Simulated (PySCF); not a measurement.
# Radial density of Fm⁶¹⁺ (fermium, charge +61)

BHandHLYP, [Kr] 4d3, high-spin 4F determinant. All numbers are calculated (PySCF 2.14, scalar relativity by spin-free X2C-1e, in an uncontracted even-tempered set (18 s from 9.5 bohr⁻², ratio 2.5; 14 p from 12 bohr⁻², ratio 2.5; 8 d from 12 bohr⁻², ratio 2.5; 4 f from 52 bohr⁻², ratio 2.7; 3 g from 78 bohr⁻², ratio 2.7)).

```csv
r (bohr),4πr²ρ (e/bohr),4πr²(ρα − ρβ)
0.0110,138.4,0.0077
0.0186,137.1,0.1027
0.0312,194.9,0.8581
0.0525,166.4,4.0180
0.0884,171.5,5.7947
0.149,119.5,0.0721
0.250,64.97,14.4263
0.421,12.13,3.3600
0.707,0.04360,0.0181
```

Densities and radii are taken from the X2C orbitals without a picture-change correction, which distorts them close to the nucleus.

Spin-orbit coupling is strong in this species (close to jj coupling), so the high-spin LS determinant is a model state, not a physical level.
